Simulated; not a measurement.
The berkelium ion Bk21+, 76 electrons, occupied as [Xe] 4f14 5d8.

All-electron calculation, scalar-relativistic Kohn-Sham, LDA (Slater exchange, VWN5 correlation), spin-polarised, spherical densities, finite nucleus; open shells are filled with parallel spins first (spin-orbit coupling, left out, can overturn this in heavy ions); Fermi nuclear charge, rms radius 5.82 fm (estimated from 0.836 A^(1/3) + 0.57 fm). Program: a radial shooting solver on a logarithmic mesh with Libxc functionals.

Energy parts (Ry):
| part | energy |
|---|---|
| total | -63768.8397 |
| kinetic | 76718.9397 |
| electron-nucleus | -160341.8748 |
| Hartree | 20824.9072 |
| exchange-correlation | -970.8117 |

Orbitals (lengths in bohr, moments of r in powers of bohr; r(max) is where P^2 peaks):
orbital,occ.,eigenvalue (Ry),r(max),<1/r>
1s up,1,-9734.222,0.007367,135.1
1s down,1,-9734.220,0.007367,135.1
2s up,1,-1886.574,0.04447,31.90
2s down,1,-1886.533,0.04447,31.90
2p up,3,-1544.519,0.03858,25.85
2p down,3,-1544.482,0.03858,25.85
3s up,1,-510.3152,0.1263,11.71
3s down,1,-510.2914,0.1263,11.71
3p up,3,-416.4988,0.1304,10.02
3p down,3,-416.4738,0.1304,10.02
3d up,5,-341.3878,0.1068,9.239
3d down,5,-341.3538,0.1068,9.238
4s up,1,-159.0538,0.2801,5.141
4s down,1,-159.0125,0.2801,5.140
4p up,3,-128.3588,0.3017,4.461
4p down,3,-128.3174,0.3017,4.462
4d up,5,-99.74339,0.3040,4.034
4d down,5,-99.69567,0.3040,4.035
4f up,7,-70.33451,0.2603,3.705
4f down,7,-70.28567,0.2602,3.706
5s up,1,-61.22614,0.5679,2.424
5s down,1,-61.06496,0.5674,2.427
5p up,3,-50.95861,0.6284,2.114
5p down,3,-50.78033,0.6279,2.115
5d up,5,-40.57398,0.6885,1.854
5d down,3,-40.39220,0.6881,1.854
6s up,0,-31.34402,1.057,1.316
6s down,0,-31.22910,1.058,1.312
6p up,0,-27.25616,1.171,1.178
6p down,0,-27.16241,1.173,1.174

The highest occupied level is 5d down at -549.56 eV. For comparison, the ionisation energy in NIST's Atomic Spectra Database is 557 eV (theoretical). In exact Kohn-Sham theory the highest level is minus the ionisation energy, but local and semilocal functionals leave it too shallow, through self-interaction and a potential that decays too fast; potentials with the right tail come closer. Spin moment in Bohr magnetons: 2. The spin density at the nucleus is -49.95 e/bohr^3 (1s -3.20, 2s -13.14, 3s 0.55, 4s 6.50, 5s -40.66).

Run time: the run behind this needed 0.31 s on one thread (processor not recorded).
